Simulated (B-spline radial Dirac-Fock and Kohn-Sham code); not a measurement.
# Magnetic form factor of the 5d shell of Fr¹⁴⁺

System: francium as Fr¹⁴⁺, configuration [Xe] 4f14 5d5.

The run's input, task.json:

```json
{"items": [{
  "Z": 87,
  "q": 14,
  "cfg": [[1, 0, 2], [2, 0, 2], [2, 1, 6], [3, 0, 2], [3, 1, 6], [3, 2, 10], [4, 0, 2], [4, 1, 6], [4, 2, 10], [4, 3, 14], [5, 0, 2], [5, 1, 6], [5, 2, 5]],
  "A": 223,
  "rrms": 5.6951,
  "do": ["scatter"],
  "s": [0.0, 0.09, 0.11, 0.14, 0.17, 0.21, 0.26, 0.31, 0.39, 0.47, 0.58, 0.71, 0.88, 1.07, 1.32, 1.62, 1.99, 2.44, 2.99, 3.67, 4.5, 5.52, 6.77],
  "pz": [0, 0.1, 0.2, 0.3, 0.4, 0.5, 0.6, 0.8, 1.0, 1.2, 1.4, 1.6, 1.8, 2.0, 2.5, 3.0, 4.0, 5.0, 7.0, 10.0, 15.0, 20.0, 30.0, 40.0, 60.0, 100.0],
  "hv_scatter": [1000, 5000, 10000, 17479.3, 20000, 50000, 200000, 1000000]
}]}
```

Command: `python xray_run.py task.json out`

The computed values come from a radial finite-basis atomic code: Dirac-Fock densities. ⟨j_K⟩ is the integral of the 5d radial density with the spherical Bessel function j_K(4πsr), s = sin θ/λ.

```
s (Å⁻¹)     ⟨j0⟩     ⟨j2⟩    ⟨j4⟩
      0   1.0000   0.0000  0.0000
   0.09   0.9439   0.0222  0.0002
   0.11   0.9172   0.0326  0.0004
   0.14   0.8688   0.0511  0.0010
   0.17   0.8119   0.0724  0.0021
   0.21   0.7255   0.1035  0.0045
   0.26   0.6070   0.1433  0.0098
   0.31   0.4848   0.1802  0.0179
   0.39   0.3007   0.2244  0.0368
   0.47   0.1504   0.2427  0.0613
   0.58   0.0179   0.2251  0.0964
   0.71  -0.0379   0.1615  0.1260
   0.88  -0.0176   0.0673  0.1289
   1.07   0.0276   0.0035  0.0937
   1.32   0.0452  -0.0094  0.0355
```

Radial moments of the shell: ⟨r²⟩ = 0.9633, ⟨r⁴⟩ = 1.325, ⟨r⁶⟩ = 2.423 in powers of bohr.
